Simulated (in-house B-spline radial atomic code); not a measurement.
BSE on G0W0@HF excitations of Ra8+

Method: BSE on G0W0@HF. Computed with a B-spline radial code for spherical atoms: linear response of the closed shell [Xe] 4f14 5d10 6s2 with a statically screened interaction on G0W0 levels; scalar-relativistic (spin-free one-electron X2C), finite nucleus, no spin-orbit coupling, no double excitations, S, P, D and F terms only; shells from n = 4 respond. Only terms of natural parity with L up to 3 were computed.

Spin-orbit coupling is strong here, so these LS terms don't match observed levels.

Command:
```bash
python run_td.py task.json out
```
Settings (radii: box in bohr, nucleus in fm):
```
Z                        88
electrons                80
configuration            [Xe] 4f14 5d10 6s2
hamiltonian              x2c
method                   bse
box_radius               11.59
rms_radius               5.7211
intervals                68
```

Run time, properties included: 6.7 s on 1 thread of Arm Neoverse N1, on a shared host.

The lowest states, in the order of their Tamm-Dancoff energies; the method's threshold (minus the highest G0W0 level) is 127.28 eV. Labels give the largest channel, * marks a mixed state, and oscillator strengths are full-response dipole values. Energies in eV:

```json
{"state": "6s → 6p 3P", "full response": "20.982", "Tamm-Dancoff": "21.087", "oscillator strength": "-"}
{"state": "6s → 6p 1P", "full response": "25.606", "Tamm-Dancoff": "26.197", "oscillator strength": "1.85"}
{"state": "6s → 5f 3F", "full response": "38.53", "Tamm-Dancoff": "38.58", "oscillator strength": "-"}
{"state": "6s → 5f 1F", "full response": "40.21", "Tamm-Dancoff": "40.25", "oscillator strength": "-"}
{"state": "6s → 6d 3D", "full response": "51.09", "Tamm-Dancoff": "51.10", "oscillator strength": "-"}
{"state": "6s → 6d 1D", "full response": "?", "Tamm-Dancoff": "?", "oscillator strength": "-"}
{"state": "6s → 7s 3S", "full response": "59.13", "Tamm-Dancoff": "59.14", "oscillator strength": "-"}
{"state": "6s → 7s 1S", "full response": "?", "Tamm-Dancoff": "?", "oscillator strength": "-"}
```

(1) Where does 6s → 7s 1S lie?

(2) Where does 6s → 6d 1D lie?

(3) How large is the singlet-triplet splitting of 6s → 6p (P terms) in Tamm-Dancoff?

(4) What polarisabilities and dispersion coefficient does the method give?

Results:

(1) At 60.31 eV in full response, 60.36 eV in Tamm-Dancoff.

(2) At 52.61 eV in full response, 52.66 eV in Tamm-Dancoff.

(3) 5.11 eV, from the unrounded values.

(4) Dipole 3.258 bohr³, quadrupole 4.167 bohr⁵, C6 12.56 hartree·bohr⁶ for two such species.
